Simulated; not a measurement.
The gradient vanishes at this geometry of BH2 (point group C2v).

```xyz
3

B      0.0000     0.2186     0.0000
H      0.0000    -0.2906     1.0843
H      0.0000    -0.2906    -1.0843
```
Charge 0, spin multiplicity 2.

Task: Is this stationary point a minimum or a saddle point for PBE-D3(BJ)/def2-TZVP, unrestricted? Give the evidence from the Hessian.

Result: Minimum. Harmonic wavenumbers (cm⁻¹): 945, 2526, 2698. The finite-difference Hessian keeps the D3 coordination weights fixed. At this point <S²> = 0.75.
